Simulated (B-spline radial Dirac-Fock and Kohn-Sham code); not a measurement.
**Form factor and incoherent scattering function of Pa⁵²⁺**

System: protactinium as Pa⁵²⁺, configuration 1s2 2s2 2p6 3s2 3p6 3d10 4s2 4p6 4d3.

Input of the calculation (task.json; shells as n, l, electrons):

```json
{"items": [{
  "Z": 91,
  "q": 52,
  "cfg": [[1, 0, 2], [2, 0, 2], [2, 1, 6], [3, 0, 2], [3, 1, 6], [3, 2, 10], [4, 0, 2], [4, 1, 6], [4, 2, 3]],
  "A": 231,
  "rrms": 5.6995,
  "do": ["scatter"],
  "s": [0.0, 0.1, 0.12, 0.14, 0.17, 0.2, 0.24, 0.29, 0.35, 0.42, 0.5, 0.6, 0.72, 0.86, 1.03, 1.23, 1.48, 1.77, 2.12, 2.54, 3.05, 3.65, 4.37],
  "pz": [0, 0.1, 0.2, 0.3, 0.4, 0.5, 0.6, 0.8, 1.0, 1.2, 1.4, 1.6, 1.8, 2.0, 2.5, 3.0, 4.0, 5.0, 7.0, 10.0, 15.0, 20.0, 30.0, 40.0, 60.0, 100.0],
  "hv_scatter": [2000, 5000, 8047.8, 17479.3, 20000, 30000, 200000, 500000]
}]}
```

Run with: `python xray_run.py task.json out`

Calculated with a radial finite-basis atomic code, using Dirac-Fock densities. f₀ is the Fourier transform of the spherical electron density, S the Waller-Hartree incoherent function, and s = sin θ/λ.

| s (Å⁻¹) | f₀ | S |
| --- | --- | --- |
| 0 | 39.000 | 0.000 |
| 0.1 | 38.878 | 0.111 |
| 0.12 | 38.825 | 0.160 |
| 0.14 | 38.762 | 0.217 |
| 0.17 | 38.650 | 0.318 |
| 0.2 | 38.518 | 0.438 |
| 0.24 | 38.309 | 0.626 |
| 0.29 | 37.998 | 0.904 |
| 0.35 | 37.555 | 1.295 |
| 0.42 | 36.948 | 1.822 |
| 0.5 | 36.148 | 2.504 |
| 0.6 | 35.009 | 3.450 |
| 0.72 | 33.481 | 4.677 |
| 0.86 | 31.549 | 6.168 |
| 1.03 | 29.108 | 7.980 |
| 1.23 | 26.280 | 10.028 |
| 1.48 | 23.047 | 12.396 |
| 1.77 | 19.913 | 14.857 |
| 2.12 | 17.013 | 17.422 |
| 2.54 | 14.452 | 19.952 |
| 3.05 | 12.034 | 22.421 |
| 3.65 | 9.663 | 24.818 |
| 4.37 | 7.470 | 27.218 |

f₀ starts at the number of electrons, 39, and has fallen to half at s ≈ 1.82 Å⁻¹. The sum of ⟨r²⟩ over the electrons is 1.654 bohr².
